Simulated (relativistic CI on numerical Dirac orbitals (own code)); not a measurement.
Radial Dirac CI calculation of Mn III.

Command:

```sh
python run_levels.py task.json out
```

Input:

```
atom Mn  Z=25  charge=2  electrons=23
nucleus A=55  rms_radius_fm=3.7057
hamiltonian dirac-coulomb  breit=on  qed=on  c_scale=1
orbitals kli  potential=per-configuration
slater_scale 1
correlation none
mixing on
grid step=0.0125 r_max=34.3
scf mixing=0.4 start=green max_iterations=150 tolerance=1e-06 node_fill=0.05
configurations
  [Ar] 3d5
end
```

Output:

```
SCF 1: [Ar] 3d5
 iter      energy (Ha)   residual   last orbital (Ha)
    1     -1150.421801   1.53e+00     -2.62698
    2     -1155.980788   4.98e-01     -1.50388
    3     -1156.497496   7.70e-02     -1.15780
    4     -1156.525032   7.39e-02     -1.25569
    5     -1156.539776   1.67e-02     -1.20572
    6     -1156.539959   1.37e-03     -1.18567
    7     -1156.540002   6.30e-04     -1.18642
    8     -1156.540011   4.40e-04     -1.18664
    9     -1156.540035   1.18e-05     -1.18713
   10     -1156.540034   3.09e-06     -1.18712
   11     -1156.540034   8.00e-08     -1.18712
orbital energies (Ha): 2s -28.2921  2p1/2 -24.3708  2p3/2 -23.9877  3s -4.1171  3p1/2 -2.9964  3p3/2 -2.9509  3d3/2 -1.1916  3d5/2 -1.1871
configuration averages (Ha): Dirac-Coulomb, Breit, QED
  3d5                          -1156.540034    0.408792    0.273171
levels: no., configuration, term, J, E (cm-1), weight
   1 3d5                    6S   5/2              0.0  1.00
   2 3d5                    4G   11/2         31368.8  1.00
   3 3d5                    4G   9/2          31393.2  1.00
   4 3d5                    4G   7/2          31403.5  1.00
   5 3d5                    4G   5/2          31405.6  1.00
   6 3d5                    4P   5/2          36198.2  0.97
   7 3d5                    4P   3/2          36232.3  0.98
   8 3d5                    4P   1/2          36266.4  0.99
   9 3d5                    4D   7/2          39156.0  1.00
  10 3d5                    4D   1/2          39206.5  0.99
  11 3d5                    4D   3/2          39228.2  0.98
  12 3d5                    4D   5/2          39228.7  0.97
  13 3d5                    2I   13/2         44665.3  1.00
  14 3d5                    2I   11/2         44677.2  1.00
lowest total energy -1156.100391 Ha
end: converged
```

Against the reference input this run has: SCF tolerance 1e-06. The reference run ends at -1156.100391 Ha with Breit and QED terms. The change (SCF tolerance 1e-06) leaves the energy and the levels as they were.

With so few configurations and no correlation, terms lie too far apart (by 10 to 50 % or more near neutrality), their order can be wrong, and levels of other configurations are missing. Terms and fine structure of an open d or f shell near neutrality can be off by tens of per cent either way.

Run time about 0.072 s of CPU on one thread of Neoverse-V1 (shared host).
